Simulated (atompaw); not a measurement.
u(r) = r·R(r): atom against pseudo-atom (No (Z = 102))

Columns: radius, all-electron u(r) and pseudo u(r) of the 5f shell (level -20.93 eV) of nobelium in the configuration [Xe] 4f14 5d10 5f14 6s2 6p6 6d0 7s0 7p0; PBE, scalar-relativistic, PAW (atompaw) scheme, atompaw 4.2.0.5.

```tsv
r (bohr)	all-electron	pseudo
0.115	-0.3531	0.0032
0.231	-0.5240	0.0461
0.346	-0.0525	0.1887
0.462	0.4986	0.4468
0.577	0.8616	0.7440
0.692	1.0278	0.9694
0.808	1.0587	1.0537
0.923	1.0136	1.0172
1.038	0.9335	0.9335
1.154	0.8404	0.8404
1.269	0.7479	0.7479
1.385	0.6604	0.6604
1.500	0.5816	0.5816
1.615	0.5112	0.5112
1.731	0.4486	0.4486
1.846	0.3941	0.3941
1.962	0.3460	0.3460
2.077	0.3044	0.3044
2.192	0.2679	0.2679
2.308	0.2357	0.2357
2.423	0.2079	0.2079
2.538	0.1835	0.1835
2.654	0.1619	0.1619
2.769	0.1432	0.1432
2.885	0.1265	0.1265
3.000	0.1120	0.1120
```

(1) How many radial nodes do the two functions have?

(2) At about which radius was the pseudo-wave matched?

(3) Where does each function peak?

(4) Is the pseudo-wave norm-conserving?

Results:

(1) The all-electron 5f function has n − l − 1 = 1; the pseudo-wave has 0, since the states of the same l below it are removed with the core.

(2) 1.05 bohr, where the columns begin to agree (steps of 0.12 bohr).

(3) Outermost all-electron maximum near 0.81 bohr, pseudo maximum near 0.81 bohr (to the table’s step).

(4) No, it belongs to a PAW set: the norm inside the radius is not constrained, and the difference is carried by the augmentation charge.

Run time: the atompaw run behind this needed 14 s (wall time) on one thread (processor not recorded).
